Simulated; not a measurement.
Question: These are the eigenvalues of the occupied orbitals of an atom or ion with whole-number occupations (Ry). All-electron calculation, scalar-relativistic Kohn-Sham, r2SCAN, spin-unpolarised, spherical densities, finite nucleus; meta-GGA in the generalised Kohn-Sham scheme; Fermi nuclear charge, rms radius of each element as measured or else 0.836 A^(1/3) + 0.57 fm. Program: a radial shooting solver on a logarithmic mesh with Libxc functionals.

orbital  eigenvalue
1s        -8307.909
2s        -1550.627
2p        -1293.781
3s        -392.0251
3p        -320.2495
3d        -256.6029
4s        -100.7225
4p        -77.17705
4d        -52.93779
4f        -27.15532
5s        -23.23582
5p        -16.02854
5d         -8.24908
6s         -4.70562
6p         -2.94695
5f         -1.39256
6f         -0.43048

Which element is it, and in what charge state? The configuration may be excited.

Answer: Z = 91, protactinium, charge +2: Pa2+ in [Rn] 5f2 6f1. The list shows which subshells hold electrons but not how many an open one holds; the 1s level, -4154 hartree, gives Z - s = 91.1 by -(Z - s)^2/2, which with screening and relativity narrows Z to a few neighbours, and the depths of the outer levels then fix element, charge and occupations together.

Timing: the run behind this took 0.18 s on one thread (processor not recorded).
